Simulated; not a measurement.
Geometry (Å), basis def2-TZVP:
```xyz
3

Ge    -0.00517     0.00503     0.57294
Cl     1.21987     1.42802    -0.54085
Cl    -1.21014    -1.43748    -0.53764
```

Output of a run of the program:

```
WARN dft: RAYON_NUM_THREADS=1 ignored (pool sized by the plan → 1); use --threads N
Functional definition: HF
these checks for a lower state are left out or cut short: cluster_reference
integrals: 0.11 GiB planned
818 factors; integrals over basis functions are off by at most 2.5e-4 eV
mean field: 0.56 GiB planned
mean field evaluation 1: about -81480.6867 eV, gradient 1.2e1 eV
mean field evaluation 2: about -81480.6879 eV, gradient 1.2e1 eV
mean field evaluation 4: about -81481.9512 eV, gradient 2.4e0 eV
mean field evaluation 8: about -81482.0612 eV, gradient 2.7e-1 eV
mean field -81482.06427527 eV, -2994.4106315894 hartree, gradient 6.3e-6 eV, S^2 2.013364; 0 other end points of the search recorded, 0 dependent functions left out
24 core orbitals not correlated
reference -81482.06427527 eV, -2994.4106315894 hartree; 10, 8 occupied and 88, 90 virtual orbitals, 818 factors
densities: 0.46 GiB planned
second order -11.88522925 eV of doubles, -0.00000000 eV of singles
the calculation of the forces begins
relax step   1: F+E_penalty+E_count = -81493.94950452 eV  Δ(F+E_penalty+E_count) = +0.000e0 eV  max|allowed force component| = 4.931e-1 eV/Å  Δτ_max = 0.0000 Å  (41 SCF iters, accepted)
these checks for a lower state are left out or cut short: starts, cluster_reference, orbital_swaps, neighbouring_geometries, increment
integrals: 0.11 GiB planned
818 factors; integrals over basis functions are off by at most 2.3e-4 eV
mean field: 0.56 GiB planned
mean field evaluation 16: about -81482.0782 eV, gradient 1.2e0 eV
mean field -81482.08791736 eV, -2994.4115004200 hartree, gradient 1.8e-6 eV, S^2 2.011794; 0 other end points of the search recorded, 0 dependent functions left out
24 core orbitals not correlated
reference -81482.08791736 eV, -2994.4115004200 hartree; 10, 8 occupied and 88, 90 virtual orbitals, 818 factors
densities: 0.46 GiB planned
second order -11.88047583 eV of doubles, -0.00000000 eV of singles
the calculation of the forces begins
relax step   2: F+E_penalty+E_count = -81493.96839319 eV  Δ(F+E_penalty+E_count) = -1.889e-2 eV  max|allowed force component| = 6.904e-2 eV/Å  Δτ_max = 0.0343 Å  (37 SCF iters, accepted)
these checks for a lower state are left out or cut short: starts, cluster_reference, orbital_swaps, neighbouring_geometries, increment
integrals: 0.11 GiB planned
818 factors; integrals over basis functions are off by at most 2.2e-4 eV
mean field: 0.56 GiB planned
mean field evaluation 32: about -81482.0894 eV, gradient 1.3e-6 eV
mean field -81482.08942942 eV, -2994.4115559872 hartree, gradient 1.3e-6 eV, S^2 2.011538; 0 other end points of the search recorded, 0 dependent functions left out
24 core orbitals not correlated
reference -81482.08942942 eV, -2994.4115559872 hartree; 10, 8 occupied and 88, 90 virtual orbitals, 818 factors
densities: 0.46 GiB planned
second order -11.87943394 eV of doubles, -0.00000000 eV of singles
the calculation of the forces begins
relax step   3: F+E_penalty+E_count = -81493.96886336 eV  Δ(F+E_penalty+E_count) = -4.702e-4 eV  max|allowed force component| = 5.852e-3 eV/Å  Δτ_max = 0.0081 Å  (40 SCF iters, accepted)
these checks for a lower state are left out or cut short: starts, cluster_reference, orbital_swaps, neighbouring_geometries, increment
integrals: 0.11 GiB planned
818 factors; integrals over basis functions are off by at most 2.3e-4 eV
mean field: 0.56 GiB planned
mean field -81482.08940201 eV, -2994.4115549801 hartree, gradient 1.3e-6 eV, S^2 2.011548; 0 other end points of the search recorded, 0 dependent functions left out
24 core orbitals not correlated
reference -81482.08940201 eV, -2994.4115549801 hartree; 10, 8 occupied and 88, 90 virtual orbitals, 818 factors
densities: 0.46 GiB planned
second order -11.87946291 eV of doubles, -0.00000000 eV of singles
the calculation of the forces begins
relax step   4: F+E_penalty+E_count = -81493.96886492 eV  Δ(F+E_penalty+E_count) = -1.561e-6 eV  max|allowed force component| = 2.248e-5 eV/Å  Δτ_max = 0.0003 Å  (27 SCF iters, accepted)
these checks for a lower state are left out or cut short: cluster_reference
integrals: 0.11 GiB planned
818 factors; integrals over basis functions are off by at most 2.3e-4 eV
mean field: 0.56 GiB planned
mean field -81482.08940201 eV, -2994.4115549801 hartree, gradient 1.3e-6 eV, S^2 2.011548; 1 other end points of the search recorded, 0 dependent functions left out
24 core orbitals not correlated
reference -81482.08940201 eV, -2994.4115549801 hartree; 10, 8 occupied and 88, 90 virtual orbitals, 818 factors
densities: 0.46 GiB planned
second order -11.87946291 eV of doubles, -0.00000000 eV of singles
the calculation of the forces begins
Total energy: -81493.96886492 eV, -2994.8481171899 hartree
Atom 0 at    -0.005195     0.005050     0.575789 Å, force     0.000000    -0.000000    -0.000004 eV/Å
Atom 1 at     1.192580     1.395815    -0.542232 Å, force    -0.000019    -0.000022     0.000002 eV/Å
Atom 2 at    -1.182824    -1.405299    -0.539095 Å, force     0.000019     0.000022     0.000002 eV/Å
Dipole moment:    -0.002415     0.002348     0.267654 e Å
Checks for a lower state left out: cluster_reference
```

Problem. Write an input that produces this run.

Solution. The 10 and 8 occupied orbitals and S^2 near 2 show that this is triplet GeCl2, an excited state (the ground state is a closed-shell singlet), so the input must set the spin. Several could match; the one computed here: 
Input:
```yaml
crystal:
  periodic: [false, false, false]
  atoms:
    - {symbol: Ge, position_ang: [-0.00516926, 0.00502527, 0.57294344]}
    - {symbol: Cl, position_ang: [1.21986904, 1.42802193, -0.54084538]}
    - {symbol: Cl, position_ang: [-1.21013866, -1.43748127, -0.53763638]}
basis:
  gaussian:
    orbitals: def2-TZVP
magnetization: {spin_polarized: true, initial_magnetization: 2}
correlation: {method: mp2, electrons: outside_noble_gas}
relax: {f_tol: 0.003, max_steps: 100}
```
